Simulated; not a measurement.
Species: the phosphorus ion P4+. Configuration: [He] 2s1.75 2p6 3s1 3d0.25 (fractional occupations, a model configuration). Method: scalar-relativistic Kohn-Sham, Wu-Cohen GGA, spin-polarised, spherical densities, point nucleus; open shells are filled with parallel spins first; computed with a radial shooting solver on a logarithmic mesh with Libxc functionals.

Local quantities along the radius. ELF = 1/(1 + alpha^2) is the electron localisation function; alpha = (tau - tau_W)/tau_unif compares the Pauli kinetic energy density with that of the uniform gas (summed over spins); 4 pi r^2 rho is in e/bohr; s = |grad rho|/(2 (3 pi^2)^(1/3) rho^(4/3)) is the reduced gradient. tau is taken from the large components.

r (bohr),ELF,alpha,4 pi r^2 rho,s
0.00719,1.000,0.01096,1.170,0.4210
0.008171,1.000,0.01138,1.465,0.4225
0.009287,1.000,0.01188,1.827,0.4249
0.01056,1.000,0.01248,2.269,0.4283
0.012,1.000,0.01322,2.802,0.4326
0.01353,1.000,0.01406,3.398,0.4376
0.01537,1.000,0.01515,4.147,0.4441
0.01747,1.000,0.01650,5.023,0.4520
0.01986,1.000,0.01819,6.032,0.4613
0.02257,1.000,0.02033,7.175,0.4725
0.02565,0.999,0.02308,8.442,0.4856
0.02916,0.999,0.02668,9.810,0.5011
0.03314,0.999,0.03145,11.24,0.5193
0.03766,0.999,0.03793,12.68,0.5407
0.0428,0.998,0.04693,14.06,0.5659
0.04865,0.996,0.05974,15.27,0.5955
0.05529,0.994,0.07848,16.23,0.6300
0.06284,0.989,0.1067,16.83,0.6699
0.07142,0.978,0.1505,17.00,0.7154
0.08118,0.954,0.2203,16.69,0.7654
0.09226,0.900,0.3334,15.93,0.8168
0.1049,0.789,0.5165,14.81,0.8619
0.1192,0.609,0.8010,13.51,0.8860
0.1355,0.412,1.195,12.26,0.8665
0.154,0.277,1.616,11.30,0.7817
0.175,0.225,1.858,10.86,0.6352
0.1973,0.242,1.770,11.03,0.4825
0.2242,0.331,1.422,11.79,0.3608
0.2548,0.481,1.039,12.96,0.3091
0.2896,0.638,0.7526,14.23,0.3173
0.3292,0.752,0.5743,15.18,0.3636
0.3741,0.817,0.4735,15.47,0.4334
0.4252,0.848,0.4241,14.86,0.5212
0.4833,0.854,0.4130,13.35,0.6289
0.5493,0.837,0.4410,11.15,0.7623
0.6243,0.783,0.5272,8.607,0.9295
0.7096,0.653,0.7297,6.140,1.135
0.8064,0.418,1.180,4.089,1.358
0.9166,0.200,1.998,2.633,1.512
1.042,0.124,2.655,1.768,1.444
1.184,0.175,2.172,1.339,1.169
1.346,0.386,1.262,1.140,0.9840
1.529,0.625,0.7739,0.9953,1.054
1.738,0.696,0.6605,0.8144,1.329
1.976,0.611,0.7977,0.5939,1.778
2.245,0.400,1.226,0.3768,2.433
2.552,0.171,2.204,0.2069,3.364
2.877,0.054,4.194,0.1038,4.640
3.27,0.012,8.898,0.04338,6.766
3.717,0.003,19.77,0.01560,10.29
4.224,0.000,45.64,0.004780,16.44
4.801,0.000,111.1,0.001223,27.99
5.457,0.000,297.6,0.0002524,51.59

On this mesh the ELF has minima near r = 0.17, 1.0 bohr, which separate the shells, and maxima near 0.48 (0.85), 1.7 (0.70).

The run behind this took 0.15 s of wall time on one thread (processor not recorded).
